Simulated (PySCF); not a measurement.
# ZnH2S

The system: ZnH2S, a small molecule; neutral, singlet. The structure, one conformer, was relaxed in the gas phase by PBE0-D3(BJ)/def2-SVP. No frequency run checks that it is a minimum.

SMILES: [SH][ZnH]

| atom | x (Å) | y (Å) | z (Å) |
| --- | --- | --- | --- |
| S1 | 0.750 | -0.064 | 1.299 |
| Zn2 | -0.683 | 0.219 | -0.324 |
| H3 | 1.665 | -0.614 | 0.468 |
| H4 | -1.705 | 0.428 | -1.453 |

Shieldings: GIAO PBE0/pcSseg-2. Shifts are against computed references at the same level: H TMS (σ 31.24 ppm). Core levels by delta-SCF with SCAN, pcX-2 on the ionised atom and pcseg-1 elsewhere, spin-free X2C (2p3/2 is the spin-free 2p value less a third of a first-order spin-orbit splitting); from the vacuum level, for chosen atoms.

(1) Give the shieldings and core levels atom by atom.

(2) By CAM-B3LYP/def2-SVPD (TDDFT singlets, Tamm-Dancoff triplets, ionisation by delta-SCF), where does absorption start, and what does vertical ionisation take?

Results:

(1) 
| atoms | bonded to | σ (ppm) | δ (ppm) | core level (eV) |
| --- | --- | --- | --- | --- |
| S1 | 1 Zn + 1 H | 752.6 | - | 2p3/2 168.97 |
| Zn2 | 1 S + 1 H | 1614.4 | - | - |
| H3 | 1 S | 31.53 | -0.29 | - |
| H4 | 1 Zn | 26.62 | 4.62 | - |

Values are those of this one static structure; atoms that internal rotation interchanges would show their mean in an NMR spectrum.

(2) The lowest singlet lies at 5.35 eV (f 0.001), the strongest of the first 6 at 5.61 eV (f 0.058), the lowest triplet at 5.18 eV; vertical ionisation takes 9.75 eV.

Cost: 3 timed runs behind this (inputs of 4 atoms) took 2.3 to 10 s of wall time each, on one thread of Arm Neoverse V1. Of these: PBE0/pcSseg-2 NMR shielding, 7.5 s; TDDFT CAM-B3LYP/def2-SVPD, 10 s. The times give a sense of scale, and aren't a controlled comparison. The hosts were shared with other jobs, which can slow a run.
